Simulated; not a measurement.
The gradient vanishes at this geometry of SbTe2.

```xyz
3

Sb     0.0000     0.0000    -2.7432
Te     0.0000     0.0000     0.0503
Te     0.0000     0.0000     2.6930
```
Charge 0, spin multiplicity 2.

Task: A frequency calculation with PBE0-D3(BJ)/def2-TZVP with def2 ECPs, unrestricted follows. What does it show?

Result: Saddle of order 2, 116i, 116i cm⁻¹. Harmonic wavenumbers (cm⁻¹): 116i, 116i, 70, 185. The lowest imaginary mode moves mainly Te2, Te3, Sb1. Stepping along it and relaxing lowers the energy by 28.2 kcal/mol: the network is kept, and the end is a bent chain Sb–Te–Te (that point against this one: Sb–Te 2.70 against 2.79 Å; sorted bond angles differing by up to 79°, perhaps another electronic state), and the point group is then Cs (minimum). The finite-difference Hessian keeps the D3 coordination weights fixed. Another start of this set ends 22.3 kcal/mol lower than the final point ([Sb]1[Te][Te]1; C2v). Spin–orbit coupling is left out, which matters for heavy atoms. The multiplicity was held at 2; other spin states were not compared, and one may lie lower. At the first point: <S²> is 2.08 against 0.75 for a pure state, so the energy is that of a mixture of spin states. At the end point: <S²> is 1.49 against 0.75 for a pure state, so the energy is that of a mixture of spin states.
